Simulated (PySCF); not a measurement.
# ²⁹Si chemical shifts

Method: structure optimised with GFN2-xTB, PBE0/pcSseg-1 with gauge-including orbitals, in PySCF (non-relativistic, a single conformation, in vacuum, equivalent nuclei averaged).

Shieldings were converted by a linear fit to measured shifts: ²⁹Si (scatter 8.9 ppm rms, 25.8 ppm with the 6 outliers that the fit left out vs TMS, solution or neat liquid). Occasional misses reach two or three times the rms, and more in compound classes unlike the fitted ones.

**Question.** Give the ²⁹Si shifts of `F[Si@H]1C[SiH2][SiH2][SiH2]C[SiH2]1`, `CS[Si@@H](F)N[SiH3]`, `FC[C@H]([SiH3])[SiH]1[SiH2][SiH2][SiH2]1`, `CC#C[Si@@H]1CC=C(Cl)[C@H]1F`, `F[C@@H]1C[SiH2][Si@@](F)(O[SiH3])C1`, `O=C(O)[C@]1(CF)C[SiH2]1`, `C=C[SiH2][Si]([SiH3])([SiH3])[SiH2]F`.

**Answer.** 
```
                                                           compound                                               environment  δ (ppm)
      [F:1][Si@H:2]1[CH2:3][SiH2:4][SiH2:5][SiH2:6][CH2:7][SiH2:8]1  Si2: silicon bonded to C, F, Si, H, in a 7-membered ring     19.4
      [F:1][Si@H:2]1[CH2:3][SiH2:4][SiH2:5][SiH2:6][CH2:7][SiH2:8]1   Si6: silicon bonded to C, Si, 2 H, in a 7-membered ring    -65.6
      [F:1][Si@H:2]1[CH2:3][SiH2:4][SiH2:5][SiH2:6][CH2:7][SiH2:8]1   Si8: silicon bonded to C, Si, 2 H, in a 7-membered ring    -72.2
      [F:1][Si@H:2]1[CH2:3][SiH2:4][SiH2:5][SiH2:6][CH2:7][SiH2:8]1   Si4: silicon bonded to C, Si, 2 H, in a 7-membered ring    -72.7
      [F:1][Si@H:2]1[CH2:3][SiH2:4][SiH2:5][SiH2:6][CH2:7][SiH2:8]1    Si5: silicon bonded to 2 Si, 2 H, in a 7-membered ring   -110.9
                         [CH3:1][S:2][Si@@H:3]([F:4])[NH:5][SiH3:6]                         Si3: silicon bonded to F, N, S, H    -11.4
                         [CH3:1][S:2][Si@@H:3]([F:4])[NH:5][SiH3:6]                             Si6: silicon bonded to N, 3 H    -54.1
     [F:1][CH2:2][C@H:3]([SiH3:4])[SiH:5]1[SiH2:6][SiH2:7][SiH2:8]1   Si5: silicon bonded to C, 2 Si, H, in a 4-membered ring    -36.3
     [F:1][CH2:2][C@H:3]([SiH3:4])[SiH:5]1[SiH2:6][SiH2:7][SiH2:8]1                             Si4: silicon bonded to C, 3 H    -64.4
     [F:1][CH2:2][C@H:3]([SiH3:4])[SiH:5]1[SiH2:6][SiH2:7][SiH2:8]1    Si6: silicon bonded to 2 Si, 2 H, in a 4-membered ring    -78.1
     [F:1][CH2:2][C@H:3]([SiH3:4])[SiH:5]1[SiH2:6][SiH2:7][SiH2:8]1    Si7: silicon bonded to 2 Si, 2 H, in a 4-membered ring    -85.9
     [F:1][CH2:2][C@H:3]([SiH3:4])[SiH:5]1[SiH2:6][SiH2:7][SiH2:8]1    Si8: silicon bonded to 2 Si, 2 H, in a 4-membered ring    -87.1
                                        CC#C[Si@@H]1CC=C(Cl)[C@H]1F            silicon bonded to 3 C, H, in a 5-membered ring    -35.4
[F:1][C@@H:2]1[CH2:3][SiH2:4][Si@@:5]([F:6])([O:7][SiH3:8])[CH2:9]1  Si5: silicon bonded to C, F, O, Si, in a 5-membered ring      9.1
[F:1][C@@H:2]1[CH2:3][SiH2:4][Si@@:5]([F:6])([O:7][SiH3:8])[CH2:9]1                             Si8: silicon bonded to O, 3 H    -40.5
[F:1][C@@H:2]1[CH2:3][SiH2:4][Si@@:5]([F:6])([O:7][SiH3:8])[CH2:9]1   Si4: silicon bonded to C, Si, 2 H, in a 5-membered ring    -86.5
                                            O=C(O)[C@]1(CF)C[SiH2]1          silicon bonded to 2 C, 2 H, in a 3-membered ring    -99.5
      [CH2:1]=[CH:2][SiH2:3][Si:4]([SiH3:5])([SiH3:6])[SiH2:7][F:8]                         Si7: silicon bonded to F, Si, 2 H      7.0
      [CH2:1]=[CH:2][SiH2:3][Si:4]([SiH3:5])([SiH3:6])[SiH2:7][F:8]                         Si3: silicon bonded to C, Si, 2 H    -63.1
      [CH2:1]=[CH:2][SiH2:3][Si:4]([SiH3:5])([SiH3:6])[SiH2:7][F:8]                     Si5/6: silicon bonded to Si, 3 H (×2)   -100.4
      [CH2:1]=[CH:2][SiH2:3][Si:4]([SiH3:5])([SiH3:6])[SiH2:7][F:8]                               Si4: silicon bonded to 4 Si   -134.8
```

**Question.** Match the shifts -13.1, -41.5, -81.6, -102.7 ppm to `CC(C)[C@@H]1C=CC[SiH2]1`, `CO[C@@]1(F)[SiH2][C@@H]1C=O`, `O=C1CO[C@@H](CF)[SiH2]1`, `C#CC[Si@H](C)C(C)C`.

**Answer.** -13.1: C#CC[Si@H](C)C(C)C (silicon bonded to 3 C, H); -41.5: CC(C)[C@@H]1C=CC[SiH2]1 (silicon bonded to 2 C, 2 H, in a 5-membered ring); -81.6: O=C1CO[C@@H](CF)[SiH2]1 (silicon bonded to 2 C, 2 H, in a 5-membered ring); -102.7: CO[C@@]1(F)[SiH2][C@@H]1C=O (silicon bonded to 2 C, 2 H, in a 3-membered ring).

Cost: 11 timed runs behind this (PBE0/pcSseg-1 NMR shielding; inputs of 14 to 22 atoms) took 33 s to 2 min of wall time each (median 65 s), on one thread of various AMD EPYC, Arm Neoverse and Intel Xeon processors (where recorded). Some hosts were shared with other jobs.
